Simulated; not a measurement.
Reactions of C2H6BFS, SMILES `FCCBS`.

Computed with an electronic-structure code on PBE0-D4/def2-TZVP structures; ΔE is electronic, products minus reactants. CCSD(T)/CBS adds triple-zeta CCSD(T) − MP2 to the extrapolated MP2 energy (def2 sets, frozen cores). This one scheme is used for every species. DFT in def2-TZVPP. Each species was taken in one conformer, which may not be the lowest.

```tsv
reaction	CCSD(T)/CBS(def2) (kJ/mol)
`FCCBS` + `C=CC[SiH3]` → `[SiH3]CBS` + `C=CCCF`	?
`FCCBS` + `BOCF` → `BOCBS` + `FCCF`	30
`FCCBS` + `[AlH2][SH]` → `[AlH2][S]BS` + `CCF`	-59
`FCCBS` + `N=C[SiH](N)N` → `N=CBCCF` + `N[SiH](N)S`	17
`FCCBS` + `C[S][AlH2]` → `[AlH2][S]BS` + `CCCF`	-79
```

Problem. Fill in the missing values. (An estimate is asked.)

Solution. Computed: `FCCBS` + `C=CC[SiH3]` → `[SiH3]CBS` + `C=CCCF`: -20.4 kJ/mol.

Largest T1 diagnostic: 0.015, for `BOCBS`.

Wall-clock times of runs on species here: PBE0-D4/def2-TZVP vibrational analysis (12 runs), 30 s to 5.5 min each. They ran on 2 to 4 threads of various AMD EPYC, Arm Neoverse and Intel Xeon processors (where recorded). Some shared hosts; development build.
